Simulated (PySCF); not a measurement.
# Vertical ionisation of several complexes

Computed with PySCF 2.14.0, PBE0, def2-SVP on the ligands and scalar-relativistic core potentials on the metal (def2; Stuttgart 1997 for actinides; CRENBL for Ra), no spin-orbit coupling, vacuum. One electron is taken off at the relaxed geometry; the lower of the one or two spin states computed is given. Charges are Mulliken's.

The compounds:

| compound | state | point group | M–first ligand (Å) |
| --- | --- | --- | --- |
| [La(CO)]3+ | singlet | C∞v | 2.739 |
| [Ac(H2CO)]3+ | singlet | C2v | 2.287 |
| [Tl(H2O)]3+ | singlet | Cs | 2.274 |
| [Lr(H2O)]3+ | singlet | C2v | 2.136 |
| [Bi(MeCN)]3+ | singlet | C3v | 2.097 |
| [Ac(NH3)]3+ | singlet | C3v | 2.548 |

Problem. Order them by vertical ionisation energy, lowest first.
A. [La(CO)]3+
B. [Lr(H2O)]3+
C. [Tl(H2O)]3+
D. [Ac(NH3)]3+
E. [Ac(H2CO)]3+
F. [Bi(MeCN)]3+

Solution. E (26.66 eV), F (27.59 eV), D (28.88 eV), A (30.80 eV), B (31.81 eV), C (33.57 eV).

Problem. What are the other results?

Solution. 
| compound | ionisation energy (eV) | −ε(HOMO) (eV) | state after | change of charge on M (e) | spin on M after (e) |
| --- | --- | --- | --- | --- | --- |
| [La(CO)]3+ | 30.80 | 27.76 | doublet | 0.23 | 0.06 |
| [Ac(H2CO)]3+ | 26.66 | 23.96 | doublet | 0.27 | 0.01 |
| [Tl(H2O)]3+ | 33.57 | 31.44 | doublet | 0.54 | -0.02 |
| [Lr(H2O)]3+ | 31.81 | 28.62 | doublet | 0.29 | 0.00 |
| [Bi(MeCN)]3+ | 27.59 | 25.46 | doublet | 0.31 | 0.00 |
| [Ac(NH3)]3+ | 28.88 | 26.05 | doublet | 0.32 | 0.07 |

One start shape was tried for each compound. Distances are means of the shortest metal–ligand contacts. Open shells may have lower solutions than those found. Ligands: MeCN acetonitrile.

Cost: 17 of the runs behind this (PySCF; inputs of 4 to 7 atoms) took 0.6 to 49 s of wall time each (median 13 s), on 2 threads of various Arm Neoverse and Intel Xeon processors. The hosts were shared with other jobs, which can slow a run.
